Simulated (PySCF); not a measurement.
Compound: C₆H₉NS.
Atom-mapped SMILES: `[CH3:1][C:2](=[S:3])[C:4]1=[CH:5][CH2:6][NH:7][CH2:8]1` (hydrogens: H9, H10, H11 on C1; H12 on C5; H13, H14 on C6; H15 on N7; H16, H17 on C8)

Geometry (GFN2-xTB, Å), atoms numbered from 1 in this order:
```
atom  x, y, z in Å
C1     2.4949    0.6681    0.0526
C2     1.5282   -0.4304    0.3520
S3     2.0560   -1.8637    0.9508
C4     0.1319   -0.2065    0.1216
C5    -0.4698    0.8911   -0.3661
C6    -1.9539    0.6915   -0.3978
N7    -2.1640   -0.7354   -0.1544
C8    -0.9321   -1.2317    0.4575
H9     3.5093    0.3434    0.2682
H10    2.4278    0.9611   -0.9950
H11    2.2638    1.5433    0.6599
H12   -0.0089    1.8108   -0.6766
H13   -2.4153    1.0240   -1.3302
H14   -2.4147    1.2636    0.4215
H15   -2.3236   -1.2120   -1.0354
H16   -0.6745   -2.2337    0.1150
H17   -1.0620   -1.2714    1.5464
```

Computed, not measured: PBE0/pcSseg-1 in PySCF (dipole) on a GFN2-xTB geometry, gas phase.

Take the most abundant isotopes and a rigid rotor. The values belong to one conformer with, in the numbering `[CH3:1][C:2](=[S:3])[C:4]1=[CH:5][CH2:6][NH:7][CH2:8]1`, C1–C2–C4–C5 1°, C4–C5–C6–N7 -12°, C5–C6–N7–C8 19°, C6–N7–C8–C4 -19°, C2–C4–C8–N7 -169°.

Question: What are A, B and C (GHz)?

Answer: Ia = 147.24, Ib = 432.57, Ic = 566.65 u·Å²; 505379 MHz·u·Å²/I gives 3432, 1168 and 891.9 MHz, that is A = 3.4324, B = 1.1683, C = 0.8919 GHz.

Question: What kind of rotor is it?

Answer: An asymmetric top: κ = (2 × 1168 − 3432 − 891.9)/(3432 − 891.9) = -0.78.

Question: What does the inertial defect say?

Answer: Not planar: Δ = Ic − Ia − Ib = -13.15 u·Å². For a rigid frame Δ = −2 Σ m c², so Σ m c² = 6.58 u·Å² lies off the ab plane: 6.03 from hydrogen and 0.55 from heavier atoms. The atom farthest from that plane is 1.14 Å away.

Question: Give the other two planar moments, Paa and Pbb, and the rms extents of the mass along the axes.

Answer: Paa = Σ m a² = (Ib + Ic − Ia)/2 = 425.99 and Pbb = Σ m b² = (Ia + Ic − Ib)/2 = 140.66 u·Å². With the mass M = 127.05 u, the rms extents √(P/M) along a, b and c are 1.83, 1.05, 0.23 Å.

Question: List the rotational levels J(Ka,Kc) to J = 3 (K).

Answer: Above 0(0,0), as E/k:
J = 1: 1(0,1) 0.099, 1(1,1) 0.208, 1(1,0) 0.221
J = 2: 2(0,2) 0.295, 2(1,2) 0.392, 2(1,1) 0.432, 2(2,1) 0.758, 2(2,0) 0.759
J = 3: 3(0,3) 0.588, 3(1,3) 0.668, 3(1,2) 0.748, 3(2,2) 1.054, 3(2,1) 1.060, 3(3,1) 1.632, 3(3,0) 1.632
Those of J = 1 are B + C, A + C and A + B.

Question: Which lines would a microwave search look for?

Answer: The dipole components are |μa| = 1.93 D, |μb| = 2.94 D, |μc| = 0.88 D. The squared components, which scale the intensities, stand as 0.43 : 1.00 : 0.09 (a : b : c). Some lines, for components of 0.1 D or more:

```csv
type,branch,"J(Ka,Kc)",MHz,lower level (cm⁻¹)
a,R,"1(0,1) ← 0(0,0)",2060,0.000
c,Q,"1(1,1) ← 1(0,1)",2264,0.069
b,Q,"3(1,2) ← 3(0,3)",3334,0.408
a,R,"2(1,2) ← 1(1,1)",3844,0.144
b,Q,"4(1,3) ← 4(0,4)",4063,0.676
c,Q,"5(2,4) ← 5(1,4)",5248,1.174
a,R,"3(1,3) ← 2(1,2)",5752,0.272
a,R,"3(2,2) ← 2(2,1)",6181,0.527
b,Q,"3(2,1) ← 3(1,2)",6511,0.520
a,R,"3(1,2) ← 2(1,1)",6580,0.300
b,Q,"2(2,1) ← 2(1,2)",7622,0.272
b,Q,"3(2,2) ← 3(1,3)",8051,0.464
b,Q,"5(3,2) ← 5(2,3)",11470,1.375
c,Q,"4(3,2) ← 4(2,2)",11743,1.019
b,Q,"3(3,0) ← 3(2,1)",11909,0.737
c,R,"5(1,4) ← 4(0,4)",14937,0.676
c,R,"4(2,3) ← 3(1,3)",16273,0.464
b,Q,"5(4,1) ← 5(3,2)",16725,1.757
b,Q,"4(4,0) ← 4(3,1)",16768,1.411
b,R,"4(3,2) ← 3(2,1)",20193,0.737
b,R,"5(3,3) ← 4(2,2)",22113,1.019
c,R,"5(3,2) ← 4(2,2)",22148,1.019
c,R,"5(3,3) ← 4(2,3)",22459,1.007
b,R,"5(3,2) ← 4(2,3)",22494,1.007
```

Question: Estimate the classical rotational partition function at 50 K, 100 K and 200 K.

Answer: Point group C1, symmetry number σ = 1; q = (√π/σ)·√((kT/h)³/(ABC)), k/h = 20836.6 MHz/K: 31500 at 50 K, 89100 at 100 K, 252000 at 200 K.

Stationary, but not proved a minimum. Zero-point vibration and centrifugal distortion are left out. A rigid rotor knows nothing of inversion at nitrogen or internal rotation, which can split or shift real lines. Quadrupole hyperfine structure (14N) is left out.

The PBE0/pcSseg-1 NMR shielding run behind this (17 atoms in its input) took 23 s of wall time on one thread (processor not recorded).
